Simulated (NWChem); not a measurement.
|  | SMILES | formula | geometry optimised at |
|---|---|---|---|
| A | FC1=CCC=C1 | C5H5F | PBE0/def2-SVP |
| B | O[Si@@H]1C=C[SiH2]1 | C2H6OSi2 | PBE-D3(BJ)/def2-SVP |
| C | CC(=O)C1CC1 | C5H8O | PBE0/def2-SVP |
| D | BN=C=O | CH2BNO | PBE0/def2-SVP |

Rank by dipole moment, lowest first, as NWChem gives it at B3LYP/6-31+G*. Flexible species stand in one conformer each, which need not be the lowest.

D (1.20 D), B (1.61 D), A (2.02 D), C (3.02 D)
